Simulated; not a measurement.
Results of a calculation; reference values are marked as such.
Q: The mean radii <r> (bohr) of the occupied orbitals of an atom or ion are listed with their occupations. Level of theory: scalar-relativistic Kohn-Sham, PBEsol, spin-polarised, spherical densities, finite nucleus; Fermi nuclear charge, rms radius of each element as measured or else 0.836 A^(1/3) + 0.57 fm (a radial shooting solver on a logarithmic mesh with Libxc functionals).

| orbital | occ. | <r> |
|---|---|---|
| 1s up | 1 | 0.01505 |
| 1s down | 1 | 0.01505 |
| 2s up | 1 | 0.06325 |
| 2s down | 1 | 0.06325 |
| 2p up | 3 | 0.05798 |
| 2p down | 3 | 0.05797 |
| 3s up | 1 | 0.1617 |
| 3s down | 1 | 0.1616 |
| 3p up | 3 | 0.1639 |
| 3p down | 3 | 0.1638 |
| 3d up | 5 | 0.1482 |
| 3d down | 5 | 0.1481 |
| 4s up | 1 | 0.3277 |
| 4s down | 1 | 0.3278 |
| 4p up | 3 | 0.3411 |
| 4p down | 3 | 0.3413 |
| 4d up | 4 | 0.3393 |

Name the element and its charge. Open shells, if any, are filled with parallel spins first.

A: Z = 86, radon, charge +46: Rn46+ in [Kr] 4d4. The 1s radius gives Z: for a bare nucleus <r> = (2 gamma + 1)/(2Z) with gamma = sqrt(1 - (Z/c)^2), 0.01487 bohr for Z = 86, and screening makes it slightly larger (0.01505 here). The occupations add up to 40, and the charge is Z minus that.

Cost: the calculation behind this took 0.17 s (wall time) on one thread (processor not recorded).
